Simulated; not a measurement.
C2H5ClO2Si can be A, `O/C=C(\O)[SiH2]Cl`, or B, `O=CC[SiH](O)Cl`.

Isolated molecules relaxed with PBE0-D4/def2-TZVP; ΔE leaves out vibrations. CCSD(T)/CBS is the MP2 limit (def2-TZVPP, def2-QZVPP) plus CCSD(T) − MP2 in def2-TZVPP, frozen cores. DFT in def2-TZVPP. B3LYP here is the variant with VWN-RPA as its local correlation; programs differ in this. Each species was taken in one conformer, which may not be the lowest.

Which isomer does CCSD(T)/CBS put lower? Give the gap. (Best estimate.)

The calculation gave: B, by 49.4 kcal/mol.

Give E(B) − E(A) in kcal/mol with B3LYP-D4, r2SCAN-D4, ωB97M-V, B3LYP, PBE0-D4, MP2/def2-TZVPP, CCSD(T)/def2-TZVPP. (Estimate.)

The program gave: B3LYP-D4 -48.2, r2SCAN-D4 -48.4, ωB97M-V -49.4, B3LYP -48.1, PBE0-D4 -46.8, MP2/def2-TZVPP -52.0, CCSD(T)/def2-TZVPP -50.0. None reverses the order clearly.

Largest T1 diagnostic: 0.013.

In def2-TZVPP, CCSD(T) changes the Hartree–Fock value by +3.6 kcal/mol (the triples alone add +0.9 kcal/mol) and MP2 changes it by +1.7 kcal/mol. From PBE to PBE0 (25 % exact exchange), in def2-TZVPP and without D4, E(B) − E(A) moves by −1.9 kcal/mol.

Wall times of runs on species here (11 atoms): PBE0-D4/def2-TZVPP single point (2 runs), 4.2 to 5.5 s each; CCSD(T)/def2-TZVPP single point (2 runs), 5.2 to 5.8 min each. They ran on 4 threads of Arm Neoverse V1. The hosts were shared with other jobs. The program was a development build.
